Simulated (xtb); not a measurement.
xtb input (GFN2-xTB):

```bash
xtb mol.xyz --gfn 2 --sp --chrg 0 --uhf 1
```
mol.xyz:
```
8

C     -1.97147361     0.00614513    -0.66257266
C     -0.75363017    -0.06505624    -1.11008578
C      0.64181413    -0.07852444    -0.75701341
Cl     0.89330899     0.05834195     1.07721629
H     -2.83343467    -0.02014323    -1.32057027
H     -2.16926953     0.09606979     0.40616999
H      1.18428197     0.76444278    -1.17982533
H      1.13190735    -1.00756920    -1.04042031
```

Output:

```
           -------------------------------------------------
          |                Calculation Setup                |
           -------------------------------------------------

           -------------------------------------------------
          |                 G F N 2 - x T B                 |
           -------------------------------------------------

        Reference                      10.1021/acs.jctc.8b01176
      * Hamiltonian:
        H0-scaling (s, p, d)           1.850000    2.230000    2.230000
        zeta-weighting                 0.500000
      * Dispersion:
        s8                             2.700000
        a1                             0.520000
        a2                             5.000000
        s9                             5.000000
      * Repulsion:
        kExp                           1.500000    1.000000
        rExp                           1.000000
      * Coulomb:
        alpha                          2.000000
        third order                    shell-resolved
        anisotropic                    true
        a3                             3.000000
        a5                             4.000000
        cn-shift                       1.200000
        cn-exp                         4.000000
        max-rad                        5.000000

          ...................................................
          :                      SETUP                      :
          :.................................................:
          :  # basis functions                  26          :
          :  # atomic orbitals                  25          :
          :  # shells                           13          :
          :  # electrons                        23          :
          :  max. iterations                   250          :
          :  Hamiltonian                  GFN2-xTB          :
          :  restarted?                      false          :
          :  GBSA solvation                  false          :
          :  PC potential                    false          :
          :  electronic temp.          300.0000000     K    :
          :  accuracy                    1.0000000          :
          :  -> integral cutoff          0.2500000E+02      :
          :  -> integral neglect         0.1000000E-07      :
          :  -> SCF convergence          0.1000000E-05 Eh   :
          :  -> wf. convergence          0.1000000E-03 e    :
          :  Broyden damping             0.4000000          :
          :  net charge                          0          :
          :  unpaired electrons                  1          :
          ...................................................

 iter      E             dE          RMSdq      gap      omega  full diag
   1    -13.0141642 -0.130142E+02  0.586E+00    3.58       0.0  T
   2    -13.0310286 -0.168644E-01  0.362E+00    3.70       1.0  T
   3    -13.0136084  0.174202E-01  0.231E+00    3.25       1.0  T
   4    -13.0397847 -0.261763E-01  0.505E-01    3.55       1.0  T
   5    -13.0408724 -0.108772E-02  0.896E-02    3.50       1.0  T
   6    -13.0408878 -0.154354E-04  0.520E-02    3.50       1.0  T
   7    -13.0408895 -0.163072E-05  0.143E-02    3.50       2.5  T
   8    -13.0408898 -0.358327E-06  0.879E-03    3.50       4.0  T
   9    -13.0408900 -0.210387E-06  0.526E-03    3.50       6.7  T
  10    -13.0408902 -0.136552E-06  0.133E-03    3.50      26.6  T
  11    -13.0408902 -0.320568E-09  0.848E-04    3.50      41.7  T
  12    -13.0408902 -0.329297E-08  0.461E-04    3.50      76.7  T

   *** convergence criteria satisfied after 12 iterations ***

         #    Occupation            Energy/Eh            Energy/eV
      -------------------------------------------------------------
         1        2.0000           -1.0483752             -28.5277
       ...           ...                  ...                  ...
         6        2.0000           -0.5155129             -14.0278
         7        2.0000           -0.4992001             -13.5839
         8        2.0000           -0.4823596             -13.1257
         9        2.0000           -0.4252115             -11.5706
        10        2.0000           -0.4160965             -11.3226
        11        2.0000           -0.4088995             -11.1267
        12        1.0000           -0.3370251              -9.1709 (HOMO)
        13                         -0.2082699              -5.6673 (LUMO)
        14                         -0.1649089              -4.4874
        15                          0.0244849               0.6663
        16                          0.0265349               0.7221
        17                          0.0302314               0.8226
       ...                                ...                  ...
        25                          0.7380007              20.0820
      -------------------------------------------------------------
                  HL-Gap            0.1287552 Eh            3.5036 eV
             Fermi-level           -0.3228049 Eh           -8.7840 eV

 SCC (total)                   0 d,  0 h,  0 min,  0.009 sec
 SCC setup                      ...        0 min,  0.000 sec (  2.079%)
 Dispersion                     ...        0 min,  0.000 sec (  0.817%)
 classical contributions        ...        0 min,  0.000 sec (  0.437%)
 integral evaluation            ...        0 min,  0.001 sec ( 11.678%)
 iterations                     ...        0 min,  0.005 sec ( 58.335%)
 molecular gradient             ...        0 min,  0.002 sec ( 22.514%)
 printout                       ...        0 min,  0.000 sec (  3.857%)

         :::::::::::::::::::::::::::::::::::::::::::::::::::::
         ::                     SUMMARY                     ::
         :::::::::::::::::::::::::::::::::::::::::::::::::::::
         :: total energy             -12.886187229244 Eh    ::
         :: gradient norm              0.021963479088 Eh/a0 ::
         :: HOMO-LUMO gap              3.503607770301 eV    ::
         ::.................................................::
         :: SCC energy               -13.040888879018 Eh    ::
         :: -> isotropic ES            0.007383671479 Eh    ::
         :: -> anisotropic ES         -0.001144643888 Eh    ::
         :: -> anisotropic XC          0.008698784516 Eh    ::
         :: -> dispersion             -0.003874126676 Eh    ::
         :: repulsion energy           0.154701649774 Eh    ::
         :: add. restraining           0.000000000000 Eh    ::
         :: total charge              -0.000000000000 e     ::
         :::::::::::::::::::::::::::::::::::::::::::::::::::::

           -------------------------------------------------
          |                Property Printout                |
           -------------------------------------------------

    * Orbital Energies and Occupations

         #    Occupation            Energy/Eh            Energy/eV
      -------------------------------------------------------------
         1        2.0000           -1.0483752             -28.5277
         2        2.0000           -0.6398351             -17.4108
         3        2.0000           -0.6153698             -16.7451
         4        2.0000           -0.5523990             -15.0315
         5        2.0000           -0.5257840             -14.3073
         6        2.0000           -0.5155129             -14.0278
         7        2.0000           -0.4992001             -13.5839
         8        2.0000           -0.4823596             -13.1257
         9        2.0000           -0.4252115             -11.5706
        10        2.0000           -0.4160965             -11.3226
        11        2.0000           -0.4088995             -11.1267
        12        1.0000           -0.3370251              -9.1709 (HOMO)
Note: The following floating-point exceptions are signalling: IEEE_UNDERFLOW_FLAG IEEE_DENORMAL
normal termination of xtb
        13                         -0.2082699              -5.6673 (LUMO)
        14                         -0.1649089              -4.4874
        15                          0.0244849               0.6663
        16                          0.0265349               0.7221
        17                          0.0302314               0.8226
        18                          0.0302677               0.8236
        19                          0.0768057               2.0900
        20                          0.1124432               3.0597
        21                          0.1662365               4.5235
        22                          0.2048268               5.5736
        23                          0.2154506               5.8627
       ...                                ...                  ...
        25                          0.7380007              20.0820
      -------------------------------------------------------------
                  HL-Gap            0.1287552 Eh            3.5036 eV
             Fermi-level           -0.3228049 Eh           -8.7840 eV

     #   Z          covCN         q      C6AA      α(0)
     1   6 C        2.831    -0.086    30.153     8.998
     2   6 C        1.984    -0.043    32.196     9.163
     3   6 C        3.708     0.029    20.218     6.427
     4  17 Cl       0.903    -0.223   106.180    15.764
     5   1 H        0.925     0.072     2.069     2.249
     6   1 H        0.924     0.085     1.931     2.173
     7   1 H        0.925     0.083     1.946     2.181
     8   1 H        0.925     0.083     1.946     2.181

 Mol. C6AA /au·bohr⁶  :        996.017408
 Mol. C8AA /au·bohr⁸  :      28966.845878
 Mol. α(0) /au        :         49.137614

Wiberg/Mayer (AO) data.
largest (>0.10) Wiberg bond orders for each atom

 ---------------------------------------------------------------------------
     #   Z sym  total        # sym  WBO       # sym  WBO       # sym  WBO
 ---------------------------------------------------------------------------
     1   6 C    3.985 --     2 C    2.072     5 H    0.941     6 H    0.893
     2   6 C    3.465 --     1 C    2.072     3 C    1.169     4 Cl   0.115
     3   6 C    3.946 --     2 C    1.169     8 H    0.957     7 H    0.957
                             4 Cl   0.826
     4  17 Cl   0.975 --     3 C    0.826     2 C    0.115
     5   1 H    0.994 --     1 C    0.941
     6   1 H    0.985 --     1 C    0.893
     7   1 H    0.993 --     3 C    0.957
     8   1 H    0.993 --     3 C    0.957
 ---------------------------------------------------------------------------

Topologies differ in total number of bonds
Writing topology from bond orders to xtbtopo.mol

molecular dipole:
                 x           y           z       tot (Debye)
 q only:       -0.324      -0.050      -0.761
   full:       -0.274      -0.039      -0.598       1.674
molecular quadrupole (traceless):
                xx          xy          yy          xz          yz          zz
 q only:        2.135      -0.253      -0.743      -2.137       0.013      -1.392
  q+dip:        3.970      -0.396      -1.483      -2.982       0.010      -2.487
   full:        2.476      -0.304      -1.098      -2.521       0.054      -1.378

           -------------------------------------------------
          | TOTAL ENERGY              -12.886187229244 Eh   |
          | GRADIENT NORM               0.021963479088 Eh/α |
          | HOMO-LUMO GAP               3.503607770301 eV   |
           -------------------------------------------------

------------------------------------------------------------------------
------------------------------------------------------------------------
 total:
 SCF:
```
